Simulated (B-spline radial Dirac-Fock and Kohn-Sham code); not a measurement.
## Sg⁵⁺ 5d5/2: cross section and angular parameters

System: the Sg⁵⁺ ion in the configuration [Rn] 5f14 6d1 (predicted ground configuration); threshold 253.0 eV (orbital energy of the model). Model: Dirac-Hartree-Slater photoionisation with a Latter tail; cross sections with all multipoles, angular parameters from the dipole term and its interference with E2. Program: a radial finite-basis atomic code.

For linearly polarised light dσ/dΩ = σ/(4π) [1 + β P₂(cos θ) + (δ + γ cos²θ) sin θ cos φ], with θ from the polarisation vector and φ the angle between the beam and the projection of the electron momentum on the plane normal to the polarisation.

| hν (eV) | σ (kb) | β | γ | δ |
| --- | --- | --- | --- | --- |
| 298 | 227 | 0.639 | -0.897 | 0.183 |
| 300 | 223 | 0.591 | -0.839 | 0.176 |
| 310 | 206 | 0.346 | -0.497 | 0.125 |
| 347 | 172 | -0.416 | 0.416 | -0.073 |
| 441 | 166 | -0.710 | 0.003 | -0.004 |
| 522 | 170 | -0.367 | -0.110 | 0.072 |
| 532 | 170 | -0.323 | -0.104 | 0.077 |
| 600 | 169 | -0.051 | -0.020 | 0.092 |
| 607 | 168 | -0.026 | -0.010 | 0.092 |
| 674 | 164 | 0.191 | 0.088 | 0.089 |
| 744 | 156 | 0.371 | 0.172 | 0.080 |
| 914 | 135 | 0.676 | 0.278 | 0.053 |
| 1340 | 89.4 | 1.061 | 0.238 | 0.014 |
| 1486.9 | 77.6 | 1.134 | 0.193 | 0.008 |
| 1830 | 57.0 | 1.251 | 0.092 | 0.001 |
| 2000 | 49.4 | 1.290 | 0.052 | 0.000 |
| 2560 | 32.0 | 1.372 | -0.028 | 0.003 |
| 4000 | 13.1 | 1.434 | 0.015 | 0.020 |
| 5600 | 6.10 | 1.427 | 0.232 | 0.041 |
| 5960 | 5.25 | 1.421 | 0.289 | 0.046 |
| 8820 | 1.93 | 1.358 | 0.749 | 0.084 |
| 9970 | ? | ? | ? | ? |
| 12400 | 0.749 | 1.273 | 1.254 | 0.132 |

**Question.** Give the values at 9970 eV.

**Answer.** σ = 1.38 kb, β = 1.331, γ = 0.921, δ = 0.099.

Values without a named source are computed, but for edge energies of neutral atoms, which are taken from tables.
